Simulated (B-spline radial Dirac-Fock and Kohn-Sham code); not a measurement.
**Electron momentum distribution of Po³⁰⁺: Compton profiles**

System: Po³⁰⁺ in the configuration [Kr] 4d10 4f8.

The run's input, task.json:

```json
{"items": [{
  "Z": 84,
  "q": 30,
  "cfg": [[1, 0, 2], [2, 0, 2], [2, 1, 6], [3, 0, 2], [3, 1, 6], [3, 2, 10], [4, 0, 2], [4, 1, 6], [4, 2, 10], [4, 3, 8]],
  "A": 209,
  "rrms": 5.5628,
  "do": ["scatter"],
  "s": [0.0, 0.05, 0.1, 0.15, 0.2, 0.25, 0.3, 0.35, 0.4, 0.45, 0.5, 0.6, 0.7, 0.8, 0.9, 1.0, 1.1, 1.2, 1.4, 1.6, 1.8, 2.0, 2.5, 3.0, 3.5, 4.0, 5.0, 6.0],
  "pz": [0, 0.1, 0.2, 0.3, 0.4, 0.5, 0.6, 0.8, 1.0, 1.2, 1.4, 1.6, 1.8, 2.0, 2.5, 3.0, 4.0, 5.0, 7.0, 10.0, 15.0, 20.0, 30.0, 40.0, 60.0, 100.0],
  "hv_scatter": [1000, 2000, 5000, 17479.3, 20000, 30000, 500000, 1000000]
}]}
```

Launch: `python xray_run.py task.json out`

Model: the impulse approximation on Dirac-Fock orbitals of the configuration average with a finite nucleus. Program: an atomic code on a B-spline grid. pz is in atomic units of momentum; subshell profiles are per electron, for a selection of subshells; open shells are spread over both j values by their weights.

| pz | J total | J 2s1/2 | J 3p1/2 | J 3d3/2 | J 4f7/2 |
| --- | --- | --- | --- | --- | --- |
| 0 | 2.641 | 0.0304 | 0.0388 | 0.0273 | 0.0503 |
| 0.5 | 2.635 | 0.0304 | 0.0388 | 0.0273 | 0.0503 |
| 0.6 | 2.632 | 0.0303 | 0.0388 | 0.0273 | 0.0503 |
| 0.8 | 2.625 | 0.0303 | 0.0388 | 0.0273 | 0.0503 |
| 1 | 2.615 | 0.0303 | 0.0388 | 0.0273 | 0.0503 |
| 1.2 | 2.603 | 0.0302 | 0.0388 | 0.0273 | 0.0503 |
| 1.4 | 2.590 | 0.0302 | 0.0388 | 0.0273 | 0.0503 |
| 1.6 | 2.573 | 0.0301 | 0.0388 | 0.0273 | 0.0503 |
| 1.8 | 2.555 | 0.0300 | 0.0388 | 0.0273 | 0.0503 |
| 2 | 2.534 | 0.0299 | 0.0387 | 0.0273 | 0.0503 |
| 2.5 | 2.470 | 0.0297 | 0.0387 | 0.0273 | 0.0503 |
| 3 | 2.391 | 0.0294 | 0.0385 | 0.0273 | 0.0502 |
| 4 | 2.189 | 0.0286 | 0.0379 | 0.0272 | 0.0495 |
| 5 | 1.941 | 0.0276 | 0.0368 | 0.0272 | 0.0475 |
| 7 | 1.420 | 0.0252 | 0.0328 | 0.0266 | 0.0386 |
| 10 | 0.8670 | 0.0208 | 0.0234 | 0.0243 | 0.0209 |
| 15 | 0.4512 | 0.0133 | 0.00882 | 0.0168 | 0.00514 |
| 20 | 0.2603 | 0.00733 | 0.00269 | 0.00931 | 0.00116 |
| 30 | 0.1030 | 0.00180 | 0.00144 | 0.00216 | 7.36e-05 |
| 40 | 0.04855 | 0.000789 | 0.00113 | 0.000487 | 6.94e-06 |
| 60 | 0.01566 | 0.000693 | 0.000356 | 3.58e-05 | < 1e-6 |
| 100 | 0.003456 | 0.000263 | 3.69e-05 | < 1e-6 | < 1e-6 |

J(0) = 2.641. The 4d5/2 subshell gives the largest part, 15 %.

Mean momentum ⟨p⟩ by subshell (a.u.): 1s1/2 94.3, 2s1/2 33.6, 2p1/2 44.0, 2p3/2 37.2, 3s1/2 16.9, 3p1/2 20.2, 3p3/2 18.1, 3d3/2 21.8, 3d5/2 21.1, 4s1/2 9.27, 4p1/2 10.4, 4p3/2 9.67, 4d3/2 10.9, 4d5/2 10.6, 4f5/2 11.7, 4f7/2 11.6.

Values without a named source are computed, but for edge energies of neutral atoms, which are taken from tables.
